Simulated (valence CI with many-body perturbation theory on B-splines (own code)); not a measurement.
# Level structure of Ra⁴⁸⁺

Calculated by relativistic CI+MBPT: four valence electrons over a frozen Dirac-Fock core [Kr], a basis of 9 s, 9 p, 10 d, 8 f, 5 g, 3 h, 1 i functions for each j, with the one-electron correlation potential Σ1 (screened to all orders), the two-electron term Σ2, the three-electron term Σ3, Breit, model QED; selected single and double excitations, second order for the rest (own B-spline code, finite nucleus).

The last digits are not significant, and no measured levels were compared; by estimate large intervals hold to a few tenths of a per cent, small ones and those within an open d or f shell to about a per cent. The list stops below the first excitations out of the core. Only levels of the ground parity were solved; by the run's estimate the other parity begins above the list, which can be wrong where configurations are misplaced.

Levels 1 to 31 of 31, with energies above the lowest level, (4d3/2^4) J=0. "Leading %" is the weight of the configuration and term that name the level; weights of strongly mixed levels are sums over their largest components and can fall short. In the jj column 3d3/2^4 stands for four electrons in 3d with j = 3/2.

```
No.  Configuration  Term  J  E (cm⁻¹)  Leading %               Leading jj  Second component
  1            4d⁴    ³P  0         0         61           4d3/2^4 (99 %)       24 % 4d⁴ ⁵D
  2            4d⁴    ⁵D  1    334080         55     4d3/2^3 4d5/2 (99 %)       44 % 4d⁴ ³P
  3            4d⁴    ³F  4    385400         28     4d3/2^3 4d5/2 (99 %)       25 % 4d⁴ ¹G
  4            4d⁴    ⁵D  2    396730         28     4d3/2^3 4d5/2 (97 %)       19 % 4d⁴ ¹D
  5            4d⁴    ³F  3    409030         31     4d3/2^3 4d5/2 (98 %)       20 % 4d⁴ ³G
  6            4d⁴    ⁵D  2    703640         57   4d3/2^2 4d5/2^2 (98 %)       14 % 4d⁴ ³P
  7            4d⁴    ⁵D  0    703890         67   4d3/2^2 4d5/2^2 (99 %)       23 % 4d⁴ ¹S
  8            4d⁴    ³H  4    718350         40   4d3/2^2 4d5/2^2 (99 %)       33 % 4d⁴ ⁵D
  9            4d⁴    ⁵D  3    723460         48   4d3/2^2 4d5/2^2 (97 %)       28 % 4d⁴ ³G
 10            4d⁴    ³H  5    741410         66  4d3/2^2 4d5/2^2 (100 %)       34 % 4d⁴ ³G
 11            4d⁴    ¹I  6    756090         55  4d3/2^2 4d5/2^2 (100 %)       45 % 4d⁴ ³H
 12            4d⁴    ³D  1    759330         44   4d3/2^2 4d5/2^2 (98 %)       38 % 4d⁴ ³P
 13            4d⁴    ³F  3    771070         45   4d3/2^2 4d5/2^2 (99 %)       21 % 4d⁴ ³G
 14            4d⁴    ³G  4    776580         52   4d3/2^2 4d5/2^2 (99 %)       40 % 4d⁴ ¹G
 15            4d⁴    ³F  2    781870         34   4d3/2^2 4d5/2^2 (98 %)       29 % 4d⁴ ³P
 16            4d⁴    ³F  2    831920         53   4d3/2^2 4d5/2^2 (98 %)       28 % 4d⁴ ³P
 17            4d⁴    ³F  4    851270         65   4d3/2^2 4d5/2^2 (99 %)       30 % 4d⁴ ¹G
 18            4d⁴    ¹D  2    901610         48   4d3/2^2 4d5/2^2 (97 %)       26 % 4d⁴ ³P
 19            4d⁴    ¹S  0    968490         52   4d3/2^2 4d5/2^2 (93 %)       48 % 4d⁴ ³P
 20            4d⁴    ⁵D  4   1088700         41     4d3/2 4d5/2^3 (98 %)       24 % 4d⁴ ³H
 21            4d⁴    ³F  3   1092500         40     4d3/2 4d5/2^3 (98 %)       34 % 4d⁴ ⁵D
 22            4d⁴    ³D  1   1112500         45     4d3/2 4d5/2^3 (98 %)       30 % 4d⁴ ³P
 23            4d⁴    ³G  5   1120900         66    4d3/2 4d5/2^3 (100 %)       34 % 4d⁴ ³H
 24            4d⁴    ³H  6   1125000         55    4d3/2 4d5/2^3 (100 %)       45 % 4d⁴ ¹I
 25            4d⁴    ³F  2   1150900         45     4d3/2 4d5/2^3 (98 %)       37 % 4d⁴ ³P
 26            4d⁴    ³D  3   1159200         37     4d3/2 4d5/2^3 (99 %)       29 % 4d⁴ ¹F
 27            4d⁴    ¹S  0   1186500         69     4d3/2 4d5/2^3 (92 %)       25 % 4d⁴ ³P
 28            4d⁴    ³P  1   1215300         87     4d3/2 4d5/2^3 (99 %)       10 % 4d⁴ ³D
 29            4d⁴    ³F  3   1216900         63    4d3/2 4d5/2^3 (100 %)       33 % 4d⁴ ¹F
 30            4d⁴    ¹G  4   1221100         62     4d3/2 4d5/2^3 (98 %)       24 % 4d⁴ ³F
 31            4d⁴    ¹D  2   1232900         56     4d3/2 4d5/2^3 (95 %)       26 % 4d⁴ ³P
```

The ionisation energy to 4d³ ⁴F3/2 of the next ion comes out as 2663.7 eV (NIST: 2662 ± 4 eV (theoretical)). All 31 levels together are meant to be complete up to 1371400 cm⁻¹.

Time and hardware: the calculation behind this took 2.2 min of wall time on one thread of Arm Neoverse V1. The host was shared with other jobs.
